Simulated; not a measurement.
Reactions of `N[SiH2]C=O`.

Program: an electronic-structure code. Geometries: PBE0-D4/def2-TZVP. ΔE: electronic, gas phase. CBS: MP2 limit from def2 TZ/QZ plus the TZ coupled-cluster correction, frozen cores. This one scheme is used for every species. DFT in def2-TZVPP. Elements past krypton have def2 core potentials. For In outer-core shells are correlated without core-valence functions, which leaves a few kJ/mol of doubt a bond. One conformer a species, not always the lowest. Close contacts that the SMILES don't draw, and that count in the energies: Cl···Al 2.60 Å in `[CH3][Al]([OH])[CH2]Cl`.

```json
{"reaction": "`N[SiH2]C=O` + `OB(O)OC[SiH3]` → `N[SiH2]OC[SiH3]` + `O=CB(O)O`", "CCSD(T)/CBS(def2) (kJ/mol)": "-20"}
{"reaction": "`N[SiH2]C=O` + disilane → `O=C[SiH2][SiH2][SiH3]` + NH₃", "CCSD(T)/CBS(def2) (kJ/mol)": "?"}
{"reaction": "`N[SiH2]C=O` + `N[SiH](Cl)Cl` → `N[SiH2][Si](N)(Cl)Cl` + `C=O`", "CCSD(T)/CBS(def2) (kJ/mol)": "-10"}
{"reaction": "`N[SiH2]C=O` + `O[SiH](S)Cl` → `O=C[SiH2]Cl` + `N[SiH](O)S`", "CCSD(T)/CBS(def2) (kJ/mol)": "-4"}
{"reaction": "`N[SiH2]C=O` + `N[SiH2]S` → `N[SiH2]S[SiH2]N` + `C=O`", "CCSD(T)/CBS(def2) (kJ/mol)": "-95"}
{"reaction": "`N[SiH2]C=O` + `C[SiH2]BO` → `O=C[SiH2]BO` + `C[SiH2]N`", "CCSD(T)/CBS(def2) (kJ/mol)": "-21"}
{"reaction": "`N[SiH2]C=O` + `C[SiH](S)Cl` → `N[SiH3]` + `C[Si](S)(Cl)C=O`", "CCSD(T)/CBS(def2) (kJ/mol)": "1"}
{"reaction": "`N[SiH2]C=O` + `[CH3][Al]([OH])[CH2]Cl` → `N[SiH](C=O)CCl` + `[CH3][AlH][OH]`", "CCSD(T)/CBS(def2) (kJ/mol)": "?"}
{"reaction": "`N[SiH2]C=O` + `[CH3][InH2]` → `O=C[SiH2][CH2][InH2]` + NH₃", "CCSD(T)/CBS(def2) (kJ/mol)": "29"}
{"reaction": "`N[SiH2]C=O` + `CCCO` → `N[SiH](C=O)CO` + ethane", "CCSD(T)/CBS(def2) (kJ/mol)": "?"}
```

Problem. Fill in the missing values. (Estimate.)

Solution. The calculation gave: `N[SiH2]C=O` + disilane → `O=C[SiH2][SiH2][SiH3]` + NH₃: +37.1 kJ/mol; `N[SiH2]C=O` + `[CH3][Al]([OH])[CH2]Cl` → `N[SiH](C=O)CCl` + `[CH3][AlH][OH]`: +1.2 kJ/mol; `N[SiH2]C=O` + `CCCO` → `N[SiH](C=O)CO` + ethane: -15.4 kJ/mol.

Largest T1 diagnostic: 0.017, for `O=C[SiH2]BO`.

Wall-clock times of runs on species here (4 to 14 atoms): PBE0-D4/def2-TZVPP single point (29 runs), 0.35 to 6.5 s each on 2 to 4 threads, plus one NVIDIA H100 GPU for 6 of the runs; PBE0-D4/def2-TZVP vibrational analysis (18 runs), 4 s to 2.9 min each on 2 to 4 threads. They ran on various AMD EPYC, Arm Neoverse and Intel Xeon processors (where recorded). Some hosts and some GPUs were shared, so the times are rough. The program was a development build.
